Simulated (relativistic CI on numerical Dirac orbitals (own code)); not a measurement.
Method of calculation: Dirac-Coulomb-Breit CI, KLI orbitals optimised for each configuration, QED by a radiative potential, unscaled Slater integrals (own radial code, finite nucleus).

The strongest absorption lines from the ground level of an ion, among the configurations computed and to levels below about 4100 eV (vacuum wavelength in Å, gf): 5.1938 (0.12), 7.2228 (0.073), 7.5048 (0.66), 7.8248 (0.77), 8.7858 (0.67), 22.301 (3), 28.041 (0.62), 33.674 (0.0038).

Question: Which ion is it?
A. Mt63+
B. Rf58+
C. Es53+
D. Fl68+

Answer: A. Mt63+ has 46 electrons and the ground level 4s2 4p6 4d10 1S_0; the strongest line goes to 4s2 4p6 4d9 4f 1P°_1. The pattern of lines fixes the number of electrons, and along that sequence the line energies rise steadily with the charge (about as its square where n changes within one kind of shell, about linearly where n is kept but much faster in heavy ions where fine structure, which grows about as Z⁴, sets the gap, and irregularly where shells cross), which fixes Z. Configurations outside the model, such as inner-shell arrays, can give stronger lines. At this charge energies of transitions that change n are usually good to better than 1 %, and those within a shell (Δn = 0) to a few per cent.

LS names give the leading component of a level, which can be under half, so a name can repeat, a term be missing and a line seem to break the LS rules.

Timing: the calculation behind this needed 3.4 s on one thread of Arm Neoverse N1. The host was shared with other jobs.
